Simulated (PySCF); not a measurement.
# Telling isomers of C6H5FO apart by NMR

- spin–spin couplings from B3LYP/pcJ-1 (spin–dipole term left out of most H,H and C,H couplings)
- NMR shieldings at PBE0/pcSseg-1/GIAO
- structure optimised with PBE0-D3(BJ)/def2-SVP
- code: PySCF 2.14.0 with density-fitted response routines
- one computed conformer, non-relativistic, in vacuum, averaged over atoms made equivalent by symmetry, fast rotation or ring inversion

Shifts are taken against calculated references (same method and geometry level): $^{1}$H (31.27 ppm) and $^{13}$C (184.41 ppm) against TMS. Multiplet labels drop J under 1 Hz and among equivalent protons, and merge close values. Unscaled 3J(H,H) run several per cent high. One-bond C–F couplings are unscaled and too large by tens of Hz. Shifts are as computed. Against solution values, carbons near 30 ppm lie about +2 ppm off and those near 130 ppm about +5 ppm (rms about the fit 1.9 ppm; single classes can miss by 10 ppm). Of 1328 compounds with measured shifts, 309 miss one by over three times the rms of a fit or turn the order of signals round; such compounds aren't used in these exercises. Signals without a measured value on file couldn't be tested in this way; 1H shifts scatter by 0.2 ppm about their fit, and single ones miss by 0.5 ppm. OH and NH positions are gas-phase values without hydrogen bonding to other molecules.

(1) Tabulate the signals of `Oc1ccc(F)cc1`, `Oc1ccccc1F` and their relative energies.

(2) What is the quickest way to tell Oc1ccc(F)cc1 from Oc1ccccc1F?

Answers

(1) 
| SMILES | carbon types | δC | δH | E rel. (kcal/mol) |
| --- | --- | --- | --- | --- |
| Oc1ccc(F)cc1 | 2×C 4×CH | 163.4, 157.6, 121.7, 118.8 | 7.02 (dd, 2H), 6.70 (dd, 2H), 3.68 (br s, 1H) | 0.6 |
| Oc1ccccc1F | 2×C 4×CH | 156.8, 150.6, 130.5, 123.9, 120.9, 119.9 | 7.17 (m, 1H), 7.16 (ddd, 1H), 7.12 (m, 1H), 6.88 (m, 1H), 4.72 (br s, 1H) | 0.0 |

Energies are electronic energies at PBE0/pcSseg-1 on these geometries, without zero-point or thermal terms, each for the one conformer computed, which needn't be the lowest.

(2) Count the carbon signals: 4 against 6. The first has an aromatic carbon bearing fluorine (C) at 163.4 ppm, the second an aromatic CH at 130.5 ppm. Their most deshielded carbons lie at 163.4 and 156.8 ppm.

Wall-clock times with 13 atoms in the input: PBE0/pcSseg-1 NMR shielding (2 runs), 13 to 16 s each; B3LYP/pcJ-1 indirect spin-spin coupling (2 runs), 40 to 54 s each. They ran on one thread (processor not recorded). The times give a sense of scale, and aren't a controlled comparison.
